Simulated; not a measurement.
Reactions of C₂H₉NSSi, SMILES `NC(S)C[SiH3]`.

Isolated molecules relaxed with PBE0-D4/def2-TZVP; ΔE leaves out vibrations. CCSD(T)/CBS is the MP2 limit (def2-TZVPP, def2-QZVPP) plus CCSD(T) − MP2 in def2-TZVPP, frozen cores. This one scheme is used for every species. Functionals use def2-TZVPP. B3LYP here is the variant with VWN-RPA as its local correlation; programs differ in this. For Ga outer-core shells are correlated without core-valence functions, which leaves a few kJ/mol of doubt a bond. Scalar relativity is left out up to krypton. Each species was taken in one conformer, which may not be the lowest.

```json
{"reaction": "`NC(S)C[SiH3]` + H₂ → `CC(N)S` + SiH₄", "PBE-D4 (kJ/mol)": "-21", "B3LYP-D4 (kJ/mol)": "-27", "ωB97X-V (kJ/mol)": "-27", "CCSD(T)/CBS(def2) (kJ/mol)": "-24"}
{"reaction": "`NC(S)C[SiH3]` → `CNC([SiH3])S`", "PBE-D4 (kJ/mol)": "37", "B3LYP-D4 (kJ/mol)": "36", "ωB97X-V (kJ/mol)": "39", "CCSD(T)/CBS(def2) (kJ/mol)": "41"}
{"reaction": "`NC(S)C[SiH3]` + `O[SiH](O)S` → `O[SiH](O)S[SiH3]` + `CC(N)S`", "PBE-D4 (kJ/mol)": "-68", "B3LYP-D4 (kJ/mol)": "-68", "ωB97X-V (kJ/mol)": "-67", "CCSD(T)/CBS(def2) (kJ/mol)": "-69"}
{"reaction": "`NC(S)C[SiH3]` + `O=CO[SiH2][SiH3]` → `[SiH3]O[SiH2][SiH3]` + `NC(S)CC=O`", "PBE-D4 (kJ/mol)": "-42", "B3LYP-D4 (kJ/mol)": "-62", "ωB97X-V (kJ/mol)": "-57", "CCSD(T)/CBS(def2) (kJ/mol)": "-65"}
{"reaction": "`NC(S)C[SiH3]` → `CC(S)N[SiH3]`", "PBE-D4 (kJ/mol)": "-53", "B3LYP-D4 (kJ/mol)": "-63", "ωB97X-V (kJ/mol)": "-57", "CCSD(T)/CBS(def2) (kJ/mol)": "-58"}
{"reaction": "`NC(S)C[SiH3]` → `CNCS[SiH3]`", "PBE-D4 (kJ/mol)": "-39", "B3LYP-D4 (kJ/mol)": "-39", "ωB97X-V (kJ/mol)": "-32", "CCSD(T)/CBS(def2) (kJ/mol)": "-30"}
{"reaction": "`NC(S)C[SiH3]` + `BO` → `BOC(N)S` + `C[SiH3]`", "PBE-D4 (kJ/mol)": "9", "B3LYP-D4 (kJ/mol)": "7", "ωB97X-V (kJ/mol)": "9", "CCSD(T)/CBS(def2) (kJ/mol)": "17"}
{"reaction": "`NC(S)C[SiH3]` + H₂ → `NCS` + `C[SiH3]`", "PBE-D4 (kJ/mol)": "-50", "B3LYP-D4 (kJ/mol)": "-56", "ωB97X-V (kJ/mol)": "-54", "CCSD(T)/CBS(def2) (kJ/mol)": "-51"}
{"reaction": "`NC(S)C[SiH3]` → `CN(C)[SiH2]S`", "PBE-D4 (kJ/mol)": "-127", "B3LYP-D4 (kJ/mol)": "-136", "ωB97X-V (kJ/mol)": "-130", "CCSD(T)/CBS(def2) (kJ/mol)": "-130"}
{"reaction": "`NC(S)C[SiH3]` + `[NH2][GaH][CH]=O` → `[NH2][GaH][SiH3]` + `NC(S)CC=O`", "PBE-D4 (kJ/mol)": "-45", "B3LYP-D4 (kJ/mol)": "-37", "ωB97X-V (kJ/mol)": "-39", "CCSD(T)/CBS(def2) (kJ/mol)": "-37"}
```

Largest T1 diagnostic: 0.016, for `O=CO[SiH2][SiH3]`.

Wall-clock times of runs on species here (2 to 14 atoms): PBE-D4/def2-TZVPP single point (19 runs), 0.1 to 3.8 s each on 2 to 4 threads, plus one NVIDIA H100 GPU for one of the runs; wB97X-V/def2-TZVPP single point (19 runs), 0.15 to 12 s each on 2 to 4 threads, plus one NVIDIA H100 GPU for one of the runs; MP2/def2-QZVPP single point (15 runs), 3.7 to 42 s each on 2 to 4 threads, plus one NVIDIA H100 GPU for one of the runs; PBE0-D4/def2-TZVP vibrational analysis (13 runs), 0.15 s to 3.6 min each on 2 to 4 threads. They ran on various AMD EPYC, Arm Neoverse and Intel Xeon processors (where recorded). Some hosts and some GPUs were shared, so the times are rough. The program was a development build.
